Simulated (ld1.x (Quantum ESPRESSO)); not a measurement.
PBE RRKJ dataset for Sb (Z = 51), fully relativistic all-electron reference.

```
Element                 : antimony (Sb)
Generator               : ld1.x (Quantum ESPRESSO) 7.5
Type                    : norm-conserving RRKJ (Kleinman–Bylander form)
Functional              : PBE
Relativity              : fully relativistic
Frozen core             : [Ar] 3d10 4s2
Valence charge          : 21
Reference configuration : 4p6 4d10 5s1.75 5p3.25
Partial waves           : 5s (bound): rc 1.50 bohr; 4p (bound): rc 1.05 bohr; 4d (bound): rc 1.45 bohr
Local potential         : all-electron potential smoothed inside 1.25 bohr (lloc = -1)
Core correction         : a·sin(br)/r model core, default radius (core density twice the valence density)
rho0                    : 0.005
```

Open shells are filled in proportion to 2j + 1 (rel_dist='average').

Occupied shells without a wave of their own: 5p. They enter only through the test configuration that unscreens the potential, and ld1.x also counts them in the model core charge.

Q: Does this generation succeed?

A: No. ld1.x (Quantum ESPRESSO) 7.5 stopped with "compute_chi: n is too large": the Bessel-function wave could not be built (negative determinant in compute_phi), and the routine for χ then failed on it.

Time and hardware: the run behind this lasted 0.13 s of wall time on one thread (processor not recorded).
